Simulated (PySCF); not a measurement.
A mixed set of molecules.

All values: PBE0/def2-SVPD (PySCF) at GFN2-xTB geometries, gas phase, one conformer each. Core orbitals are frozen in the response; Δα² is half the sum of the squared differences of the principal polarisabilities. Dipoles and anisotropies that the point group forbids are given as zero.

Problem. Rank by dipole moment, highest first.
A. tetracyanoethylene (`N#CC(C#N)=C(C#N)C#N`)
B. `[CH3:1]/[N:2]=[CH:3]/[C@@H:4]1[CH2:5][CH:6]=[CH:7][S:8]1` with N2–C3–C4–C5 -127°, C3–C4–C5–C6 -102°, C4–C5–C6–C7 -11°, C6–C7–S8–C4 7°, C3–C4–S8–C7 108°
C. `[CH3:1][C:2]#[C:3][CH2:4][N:5]([CH3:6])[CH:7]=[S:8]` with C3–C4–N5–C6 63°, C4–N5–C7–S8 -1°
D. `[CH3:1][C@@H:2]([SH:3])[C@@H:4]1[CH2:5][C@@H:6]1[C:7]#[N:8]` with C1–C2–S3–H -60°, C1–C2–C4–C5 155°
E. `[CH3:1][CH2:2][c:3]1[n:4][c:5]([CH3:6])[cH:7][s:8]1` with C1–C2–C3–N4 112° (2-ethyl-4-methylthiazole)
F. `[CH3:1][C:2]#[C:3]/[CH:4]=[CH:5]\[O:6][SiH3:7]` with C4–C5–O6–Si7 -1°

Solution. C (5.21 D), D (2.79 D), B (2.14 D), F (1.12 D), E (0.66 D), A (0.00 D).

Problem. Rank by mean static polarisability, highest first.
A. `C/N=C/[C@@H]1CC=CS1`
B. `CCc1nc(C)cs1`
C. `CC#CCN(C)C=S`
D. `N#CC(C#N)=C(C#N)C#N`

Solution. C (15.79 Å³), A (14.67 Å³), B (14.12 Å³), D (13.57 Å³).

All values together:

```json
{"SMILES": "CCc1nc(C)cs1", "formula": "C6H9NS", "μ (D)": "0.66", "HOMO (eV)": "-6.69", "LUMO (eV)": "-0.57", "α (Å³)": "14.12", "Δα (Å³)": "6.38", "electrons": "68", "α per electron (Å³)": "0.208"}
{"SMILES": "C/N=C/[C@@H]1CC=CS1", "formula": "C6H9NS", "μ (D)": "2.14", "HOMO (eV)": "-6.02", "LUMO (eV)": "-0.50", "α (Å³)": "14.67", "Δα (Å³)": "5.85", "electrons": "68", "α per electron (Å³)": "0.216"}
{"SMILES": "CC#CCN(C)C=S", "formula": "C6H9NS", "μ (D)": "5.21", "HOMO (eV)": "-6.06", "LUMO (eV)": "-0.86", "α (Å³)": "15.79", "Δα (Å³)": "8.14", "electrons": "68", "α per electron (Å³)": "0.232"}
{"SMILES": "C[C@@H](S)[C@@H]1C[C@@H]1C#N", "formula": "C6H9NS", "μ (D)": "2.79", "HOMO (eV)": "-7.07", "LUMO (eV)": "0.03", "α (Å³)": "13.76", "Δα (Å³)": "3.78", "electrons": "68", "α per electron (Å³)": "0.202"}
{"SMILES": "CC#C/C=C\\O[SiH3]", "formula": "C5H8OSi", "μ (D)": "1.12", "HOMO (eV)": "-6.29", "LUMO (eV)": "-0.38", "α (Å³)": "13.53", "Δα (Å³)": "7.75", "electrons": "60", "α per electron (Å³)": "0.226"}
{"SMILES": "[H]/N=C\\[C@]12C[C@](S)(C1)C2", "formula": "C6H9NS", "μ (D)": "1.12", "HOMO (eV)": "-7.03", "LUMO (eV)": "-0.47", "α (Å³)": "14.16", "Δα (Å³)": "5.54", "electrons": "68", "α per electron (Å³)": "0.208"}
{"SMILES": "N#CC(C#N)=C(C#N)C#N", "formula": "C6N4", "μ (D)": "0.00", "HOMO (eV)": "-9.74", "LUMO (eV)": "-5.13", "α (Å³)": "13.57", "Δα (Å³)": "9.91", "electrons": "64", "α per electron (Å³)": "0.212"}
```

Conformers: `[CH3:1][CH2:2][c:3]1[n:4][c:5]([CH3:6])[cH:7][s:8]1` with C1–C2–C3–N4 112°; `[CH3:1]/[N:2]=[CH:3]/[C@@H:4]1[CH2:5][CH:6]=[CH:7][S:8]1` with N2–C3–C4–C5 -127°, C3–C4–C5–C6 -102°, C4–C5–C6–C7 -11°, C6–C7–S8–C4 7°, C3–C4–S8–C7 108°; `[CH3:1][C:2]#[C:3][CH2:4][N:5]([CH3:6])[CH:7]=[S:8]` with C3–C4–N5–C6 63°, C4–N5–C7–S8 -1°; `[CH3:1][C@@H:2]([SH:3])[C@@H:4]1[CH2:5][C@@H:6]1[C:7]#[N:8]` with C1–C2–S3–H -60°, C1–C2–C4–C5 155°; `[CH3:1][C:2]#[C:3]/[CH:4]=[CH:5]\[O:6][SiH3:7]` with C4–C5–O6–Si7 -1°; `[H]/[N:2]=[CH:3]\[C@:4]12[CH2:5][C@:6]([SH:7])([CH2:8]1)[CH2:9]2` with N2–C3–C4–C5 123°, C5–C6–S7–H 180°.

Timing: 7 timed runs behind this (TDDFT PBE0/def2-SVPD; inputs of 10 to 17 atoms) needed 21 to 97 s of wall time each (median 40 s), on one thread of various AMD EPYC, Arm Neoverse and Intel Xeon processors (where recorded). Some hosts were shared, so the times are rough.
